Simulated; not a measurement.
Species: Fr32+. Configuration: [Kr] 4d10 4f9 (the NIST ground configuration).

Method: Dirac Kohn-Sham, PBE, spin-unpolarised, spherical densities, point nucleus; open shells are shared between the two j in proportion to 2j + 1; computed with a radial shooting solver on a logarithmic mesh with Libxc functionals.

Energy parts (hartree):
part                       energy
total                 -23812.9545
kinetic                28496.5140
electron-nucleus      -58655.6387
Hartree                 6736.6176
exchange-correlation    -390.4474

Orbitals (lengths in bohr, moments of r in powers of bohr; r(max) is where P^2 peaks):
orbital     occ.  eigenvalue (hartree)    r(max)  <1/r>       <r^4>
1s1/2          2             -3759.382  0.008939  111.6   2.618e-07
2s1/2          2             -719.2744   0.05272  27.89  0.00003651
2p1/2          2             -693.6815   0.03815  27.80  0.00002123
2p3/2          4             -586.6699   0.04645  21.37  0.00003689
3s1/2          2             -206.5514    0.1484  10.22    0.001292
3p1/2          2             -195.0145    0.1378  10.12    0.001107
3p3/2          4             -170.5971    0.1543  8.427    0.001651
3d3/2          4             -152.0864    0.1192  8.325    0.001058
3d5/2          6             -146.9921    0.1237  7.966    0.001189
4s1/2          2             -77.14781    0.3277  4.490     0.02439
4p1/2          2             -72.02461    0.3237  4.389     0.02471
4p3/2          4             -65.36964    0.3544  3.818     0.03453
4d3/2          4             -57.14418    0.3411  3.663     0.03479
4d5/2          6             -55.84687    0.3498  3.542     0.03806
4f5/2    3.85714             -45.28377    0.2947  3.318     0.03412
4f7/2    5.14286             -44.93239    0.2983  3.274     0.03545

The highest occupied level is 4f7/2 at -1222.7 eV. The density falls to 0.001 e/bohr^3 at r = 1.13 bohr. For comparison, the ionisation energy in NIST's Atomic Spectra Database is 1250 eV (theoretical). In exact Kohn-Sham theory the highest level is minus the ionisation energy, but local and semilocal functionals leave it too shallow, through self-interaction and a potential that decays too fast; potentials with the right tail come closer. Summed over all electrons, <r^2> = 4.547 bohr^2, which gives a Langevin (diamagnetic) susceptibility term of -3.6 x 10^-6 cm^3/mol.

Beside tabulated values, note that spin-unpolarised runs miss the spin-polarisation part of the exchange energy of open shells.

Time and hardware: the run behind this needed 0.12 s of wall time on one thread (processor not recorded).
